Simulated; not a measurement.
Consider the substitution at a C–N bond: `NC(O)S[SiH3]` + H–F → `OC(F)S[SiH3]` + NH₃.

Isolated molecules relaxed with PBE0-D4/def2-TZVP; ΔE leaves out vibrations. CCSD(T)/CBS adds triple-zeta CCSD(T) − MP2 to the extrapolated MP2 energy (def2 sets, frozen cores). This one scheme is used for every species. DFT in def2-TZVPP. B3LYP here is the variant with VWN-RPA as its local correlation; programs differ in this. Each species was taken in one conformer, which may not be the lowest.

CCSD(T)/CBS gives +8.2 kJ/mol.

**Question.** Another level gave -8.7 kJ/mol. Which?
A. PBE0-D4/def2-TZVPP
B. B3LYP/def2-TZVPP
C. MP2/def2-TZVPP
D. SCS-MP2/def2-TZVPP

**Answer.** B. B3LYP -8.7, MP2/def2-TZVPP 13.1, PBE0-D4 2.4, SCS-MP2/def2-TZVPP 7.0 kJ/mol.

Largest T1 diagnostic among the species: 0.012.

The D4 term adds +6.6 kJ/mol with B3LYP and +3.6 kJ/mol with PBE0; it sums over pairs of atoms, weighted by their polarisabilities, and B3LYP, whose exchange is more repulsive, gets the larger term. In def2-TZVPP, CCSD(T) changes the Hartree–Fock value by +14.3 kJ/mol (the triples alone add +1.0 kJ/mol) and MP2 changes it by +21.9 kJ/mol. From PBE to PBE0 (25 % exact exchange), in def2-TZVPP and without D4, ΔE moves by +4.6 kJ/mol.

CCSD(T)/CBS has its own doubt, a few kJ/mol and more with outer-core shells, so smaller differences from it don't rank the levels.

Wall times of runs on species here (2 to 12 atoms): PBE0-D4/def2-TZVPP single point (4 runs), 0.15 to 4.6 s each; CCSD(T)/def2-TZVPP single point (4 runs), 0.25 s to 3.1 min each. They ran on 2 to 4 threads of various AMD EPYC, Arm Neoverse and Intel Xeon processors (where recorded). Some hosts were shared, and the program was a development build.
